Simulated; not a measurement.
Someone proposes this structure and relaxes it. TiF2(OH)2, start shape: trigonal monopyramidal, O at the apex.

```xyz
7

Ti    -0.2712     0.0000    -0.8348
O     -0.2712     0.0000     1.4424
H     -1.1504     0.0000     1.8523
O      2.0059     0.0000    -0.8348
H      2.4158     0.0000     0.0444
F     -1.3645     1.8935    -0.8348
F     -1.3645    -1.8935    -0.8348
```
Charge 0, spin multiplicity 1.

The numbers are results of PBE-D3(BJ)/def2-TZVP, restricted, not measurements.

After 10 energy evaluations the energy has fallen by 6.08 eV and the intended bonds are there, in a shape that is tetrahedral. The end point (Cs): first-order saddle, 99i cm⁻¹. The lowest imaginary mode moves mainly H3. The symmetry of the start probably held the run here.
Followed downhill from there, the structure relaxes by a further 0.005 eV and now the bonds are those of the previous point, in a shape that is tetrahedral (now against before: another conformation, H–O–Ti–O torsions 4/115° against 0/180°). The end point (C1): minimum.

Final geometry:
```xyz
7

Ti    -0.2736     0.0386    -0.3832
O     -0.5229     0.1597     1.3915
H     -0.9231    -0.4019     2.0724
O      1.4911    -0.0404    -0.7460
H      2.2604     0.0281    -0.1595
F     -0.9708     1.4716    -1.1763
F     -1.0612    -1.4305    -0.9991
```

Bonds are judged by distance (1.2 times the sum of covalent radii, 1.32 for bridging hydrogen, 1.5 where pieces are held stiffly; atoms across a flat four-ring of two O, N, S or halogen bridges, and doubly bridged s-block atoms, are not joined).
